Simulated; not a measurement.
Consider the ligand exchange at the Si–N bond: `N[SiH2]F` + `NC[SiH3]` → `F[SiH2]NC[SiH3]` + NH₃.

Program: an electronic-structure code. Geometries: PBE0-D4/def2-TZVP. ΔE: electronic, gas phase. CBS: MP2 limit from def2 TZ/QZ plus the TZ coupled-cluster correction, frozen cores. This one scheme is used for every species. Functionals use def2-TZVPP. One conformer a species, not always the lowest.

(1) Is it downhill or uphill in electronic energy at CCSD(T)/CBS, and by how much? (An estimate is asked.)

(2) What do these levels give: PBE0-D4, B2PLYP, MP2/def2-TZVPP, SCS-MP2/def2-TZVPP, MP2/def2-QZVPP, CCSD/CBS(def2)? (Best estimate.)

Largest T1 diagnostic among the species: 0.011.

Answers

(1) The calculation gave: Nearly level: ΔE = +0.4 kcal/mol.

(2) Computed: PBE0-D4 0.3, B2PLYP 1.7, MP2/def2-TZVPP 0.5, SCS-MP2/def2-TZVPP 1.0, MP2/def2-QZVPP 0.4, CCSD/CBS(def2) 0.9 kcal/mol.

The D4 term adds −2.2 kcal/mol with B3LYP and −1.3 kcal/mol with PBE0; it sums over pairs of atoms, weighted by their polarisabilities, and B3LYP, whose exchange is more repulsive, gets the larger term. In def2-TZVPP, CCSD(T) changes the Hartree–Fock value by −3.0 kcal/mol (the triples alone add −0.5 kcal/mol) and MP2 changes it by −3.1 kcal/mol.

B3LYP here is the variant with VWN-RPA as its local correlation; programs differ in this.

Wall times of runs on species here (4 to 13 atoms): PBE0-D4/def2-TZVPP single point (4 runs), 0.46 to 2.2 s each on 2 to 4 threads; PBE0-D4/def2-TZVP vibrational analysis (3 runs), 7.5 to 81 s each on 2 threads. They ran on various AMD EPYC, Arm Neoverse and Intel Xeon processors (where recorded). Some hosts were shared, and the program was a development build.
